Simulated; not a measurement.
The numbers below are computed, except where a source is named.
Effect of the nuclear size on neutral flerovium, [Rn] 5f14 6d10 7s2 7p2. Code: a radial shooting solver on a logarithmic mesh with Libxc functionals. Model: Dirac Kohn-Sham, relativistic LDA (MacDonald-Vosko exchange, VWN5 correlation), spin-unpolarised, spherical densities, finite nucleus; open shells are shared between the two j in proportion to 2j + 1; Fermi nuclear charge, rms radius 6.1 fm. The rms radius is varied about that value; shifts are against it.

| rms radius (fm) | total energy shift (eV) | density at nucleus (e/bohr^3) | 1s1/2 shift (meV) | 2s1/2 shift (meV) | 6s1/2 shift (meV) | 6p1/2 shift (meV) | 7s1/2 shift (meV) | 7p1/2 shift (meV) | 7p3/2 shift (meV) |
|---|---|---|---|---|---|---|---|---|---|
| 5.0233 | -1080 | 4.949e+07 | -378000 | -82600 | -437 | -63.6 | -56.6 | -2.59 | 3.03 |
| 5.5848 | -521 | 4.465e+07 | -182000 | -39700 | -210 | -30.7 | -27.2 | -1.26 | 1.46 |
| 6.1036 | 0 | 4.095e+07 | 0.000 | 0.000 | 0.000 | 0.000 | 0.000 | 0.000 | 0.000 |
| 6.5675 | 467 | 3.814e+07 | 163000 | 35600 | 188 | 27.7 | 24.3 | 1.14 | -1.31 |
| 7.5929 | 1500 | 3.311e+07 | 526000 | 114000 | 604 | 89.5 | 78.0 | 3.69 | -4.24 |

Slopes of the eigenvalues against <r^2> in GHz/fm^2, as finite differences over the two radii next to the reference (eigenvalue slopes, not the field-shift constants of lines): 1s1/2 6990000, 2s1/2 1520000, 6s1/2 8060, 6p1/2 1180, 7s1/2 1040, 7p1/2 48.4, 7p3/2 -56.2.

Time and hardware: 5 timed runs behind this took 0.23 s of wall time each, on one thread (processor not recorded).
